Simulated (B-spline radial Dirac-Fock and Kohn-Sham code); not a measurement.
**Core and valence levels of Cf⁶⁰⁺**

System: the Cf⁶⁰⁺ ion, configuration [Kr] 4d2; nuclear rms radius 5.8435 fm (A = 251).

Level of theory: ΔSCF Dirac-Fock with Breit, self-energy and vacuum polarisation, finite nucleus, configuration average; a radial finite-basis atomic code. The model has no electron correlation. Energies are counted from the vacuum level.

All terms are in eV, carry their sign (relaxation lowers the binding energy) and add up to the binding energy; ⟨r⟩ is the mean radius of the orbital in the initial state.

| subshell | −ε (Koopmans) | relaxation | Gaunt | retardation | self-energy | vacuum polarisation | binding energy | ⟨r⟩ (bohr) |
| --- | --- | --- | --- | --- | --- | --- | --- | --- |
| 1s | 139482.0 | -70.53 | -669.59 | 65.92 | -443.83 | 122.10 | 138486.0 | 0.012 |
| 2s | 29716.1 | -27.86 | -86.30 | 7.07 | -76.09 | 20.41 | 29553.3 | 0.051 |
| 2p1/2 | 28817.7 | -33.73 | -141.67 | 12.55 | -9.27 | 3.04 | 28648.6 | 0.041 |
| 2p3/2 | 23538.4 | -26.86 | -87.22 | 21.22 | -7.15 | -0.58 | 23437.8 | 0.052 |
| 3s | 10200.3 | -6.86 | -19.47 | 1.78 | -18.41 | 4.97 | 10162.3 | 0.132 |
| 3p1/2 | 9800.9 | -7.96 | -30.83 | 2.36 | -2.78 | 0.83 | 9762.5 | 0.123 |
| 3p3/2 | 8512.9 | -6.06 | -18.92 | 4.78 | -2.08 | -0.18 | 8490.5 | 0.142 |
| 3d3/2 | 7908.5 | -8.21 | -14.07 | 1.40 | 1.04 | -0.21 | 7888.4 | 0.122 |
| 3d5/2 | 7656.9 | -7.47 | -10.23 | 1.54 | 0.42 | -0.19 | 7640.9 | 0.127 |
| 4s | 4795.9 | -0.99 | -6.58 | 0.72 | -6.06 | 1.64 | 4784.7 | 0.266 |
| 4p1/2 | 4604.7 | -1.15 | -10.02 | 0.86 | -0.90 | 0.28 | 4593.8 | 0.261 |
| 4p3/2 | 4175.2 | -0.87 | -6.23 | 1.73 | -0.70 | -0.06 | 4169.1 | 0.288 |
| 4d | 3867.4 | -0.96 | -3.66 | 0.66 | 0.19 | -0.07 | 3863.5 | 0.282 |

For the deepest level, K (1s), the Breit terms make up -0.436 % of the binding energy, QED -0.232 % and orbital relaxation -0.051 %.

Going to the tabulated ground configuration of the next ion removes an electron from N4,5 (4d), computed at 3863.5 eV. NIST lists 3915 ± 10 eV as the ionisation energy of this species (theoretical), +51.45 eV from the computed value. Where a p, d or f shell is open in either ion the computed value averages over both j values and all terms, while the table refers to the lowest levels; that difference holds spin-orbit splitting (largest in heavy or highly charged ions), term energies where several electrons share open shells, and correlation, and it can reach 10 % or more.
